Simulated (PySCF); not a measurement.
Can point charges reproduce the dipole moment of `CS[Si@H]1[SiH2][Si@@H](C)[SiH2]1`?

Coordinates (GFN2-xTB, Å) and charges (e) from the PBE0/pcSseg-1 density (PySCF):

| atom | x | y | z | Mulliken | IAO | Hirshfeld | ESP-fitted |
| --- | --- | --- | --- | --- | --- | --- | --- |
| C1 | 2.298 | 0.994 | -0.104 | -0.4233 | -0.4993 | -0.1210 | -0.3181 |
| S2 | 2.971 | -0.687 | 0.012 | -0.2626 | -0.1440 | -0.1020 | -0.2607 |
| Si3 | 1.117 | -1.790 | 0.294 | +0.0741 | +0.2644 | +0.1513 | +0.1560 |
| Si4 | -0.258 | -0.857 | 1.988 | +0.1000 | +0.1190 | +0.1336 | -0.0152 |
| Si5 | -1.766 | -0.148 | 0.301 | +0.1016 | +0.3410 | +0.1872 | +0.3198 |
| C6 | -1.804 | 1.745 | 0.059 | -0.5841 | -0.6830 | -0.2097 | -0.4331 |
| Si7 | -0.505 | -1.278 | -1.359 | +0.1014 | +0.1185 | +0.1327 | -0.0106 |
| H8 | 1.802 | 1.257 | 0.826 | +0.1682 | +0.1487 | +0.0390 | +0.1207 |
| H9 | 1.603 | 1.056 | -0.938 | +0.1679 | +0.1468 | +0.0388 | +0.1235 |
| H10 | 3.136 | 1.661 | -0.275 | +0.1629 | +0.1724 | +0.0531 | +0.1829 |
| H11 | 1.717 | -3.118 | 0.411 | +0.0047 | -0.0696 | -0.0672 | +0.0021 |
| H12 | -0.786 | -1.867 | 2.912 | -0.0081 | -0.0740 | -0.0742 | -0.0371 |
| H13 | 0.311 | 0.158 | 2.889 | -0.0110 | -0.0753 | -0.0678 | -0.0066 |
| H14 | -3.180 | -0.534 | 0.456 | -0.0069 | -0.0856 | -0.0764 | -0.1037 |
| H15 | -2.256 | 2.249 | 0.908 | +0.1476 | +0.1597 | +0.0439 | +0.1216 |
| H16 | -2.372 | 2.022 | -0.825 | +0.1477 | +0.1597 | +0.0439 | +0.1218 |
| H17 | -0.801 | 2.145 | -0.060 | +0.1384 | +0.1496 | +0.0368 | +0.0845 |
| H18 | -0.094 | -0.523 | -2.553 | -0.0098 | -0.0748 | -0.0678 | -0.0095 |
| H19 | -1.143 | -2.474 | -1.920 | -0.0086 | -0.0741 | -0.0743 | -0.0383 |

Form Σ q r in debye for every column and set it beside the full dipole.

The full density gives (-1.64, 1.46, -0.02) D, 2.19 D in size; dipole vectors point from the negative to the positive end.

```csv
scheme,μx,μy,μz,size (D),share of the full size (%),angle to the full dipole (°)
Mulliken,-2.59,-0.03,0.22,2.60,119,43
IAO,-1.33,-0.59,0.20,1.47,67,66
Hirshfeld,-0.69,0.21,0.04,0.72,33,25
ESP-fitted,-1.64,1.49,-0.03,2.22,101,1
```

Which set comes closest?

Length of the difference vector: ESP-fitted 0.04 D, Hirshfeld 1.57 D, Mulliken 1.79 D, IAO 2.09 D. Closest: ESP-fitted. The schemes that divide the density aren't constrained to reproduce the dipole.

What is left for the Hirshfeld atoms' own dipoles?

The Hirshfeld atoms' densities add up to the full density, so μ = Σ q r + Σ (atomic dipoles). The atomic dipoles sum to (-1.64, 1.46, -0.02) − (-0.69, 0.21, 0.04) = (-0.95, 1.25, -0.06) D, 1.57 D in size.

With the origin at the mean of the coordinates, (-0.001, 0.000, 0.159) Å, which are the largest single terms, by size, of the ESP-fitted dipole along the direction of the full one?

C6 -5.22, S2 +3.35, Si5 +1.87, H15 +1.85, H16 +1.83 D; all 19 atoms together +2.22 D. The single terms depend on the origin, their sum doesn't.

Give the size of the full dipole in other units.

2.19 D = 0.863 au = 0.456 e·Å = 7.31 × 10⁻³⁰ C·m.

The structure is a single GFN2-xTB conformer in the gas phase; no vibrational or solvent corrections.

Shape of the structure used: `[CH3:1][S:2][Si@H:3]1[SiH2:4][Si@@H:5]([CH3:6])[SiH2:7]1`: C1–S2–Si3–Si4 -49°.

Cost: the PBE0/pcSseg-1 NMR shielding run behind this (19 atoms in its input) took 82 s (wall time) on one thread of Arm Neoverse N1, with a peak memory of 1 GiB. The host was shared with other jobs.
